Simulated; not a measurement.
La I, configuration [Xe] 5d1 6s2 (the NIST ground configuration). Method: Dirac Kohn-Sham, PBEsol, spin-unpolarised, spherical densities, point nucleus; open shells fill j = l - 1/2 first; computed with a radial shooting solver on a logarithmic mesh with Libxc functionals.

Unscreened Slater integrals over Kohn-Sham orbitals (hartree). Large and small components are both included. Empty in this configuration: 5d5/2.

\begin{tabular}{lr}
integral & value \\ \hline
F0(5d3/2,5d3/2) & 0.30724 \\
F2(5d3/2,5d3/2) & 0.15391 \\
F0(5d3/2,6s1/2) & 0.23500 \\
G2(5d3/2,6s1/2) & 0.072595 \\
F0(5d3/2,5p3/2) & 0.36898 \\
F2(5d3/2,5p3/2) & 0.16910 \\
G1(5d3/2,5p3/2) & 0.19341 \\
G3(5d3/2,5p3/2) & 0.11852 \\
F0(5d3/2,5p1/2) & 0.37316 \\
G1(5d3/2,5p1/2) & 0.18250 \\
F0(5d3/2,5d5/2) & 0.30378 \\
F2(5d3/2,5d5/2) & 0.15199 \\
G2(5d3/2,5d5/2) & 0.15194 \\
G4(5d3/2,5d5/2) & 0.098474 \\
F0(6s1/2,6s1/2) & 0.20474 \\
F0(6s1/2,5p3/2) & 0.25508 \\
G1(6s1/2,5p3/2) & 0.019036 \\
F0(6s1/2,5p1/2) & 0.25626 \\
G1(6s1/2,5p1/2) & 0.016586 \\
F0(6s1/2,5d5/2) & 0.23365 \\
G2(6s1/2,5d5/2) & 0.074910 \\
F0(5p3/2,5p3/2) & 0.49191 \\
F2(5p3/2,5p3/2) & 0.26482 \\
F0(5p3/2,5p1/2) & 0.50279 \\
G2(5p3/2,5p1/2) & 0.26909 \\
F0(5p3/2,5d5/2) & 0.36304 \\
F2(5p3/2,5d5/2) & 0.16415 \\
G1(5p3/2,5d5/2) & 0.18517 \\
G3(5p3/2,5d5/2) & 0.11350 \\
F0(5p1/2,5p1/2) & 0.51465 \\
F0(5p1/2,5d5/2) & 0.36700 \\
G3(5p1/2,5d5/2) & 0.10703 \\
F0(5d5/2,5d5/2) & 0.30044 \\
F2(5d5/2,5d5/2) & 0.15021 \\
F4(5d5/2,5d5/2) & 0.097296 \\
\end{tabular}

The calculation behind this took 0.15 s on one thread (processor not recorded).
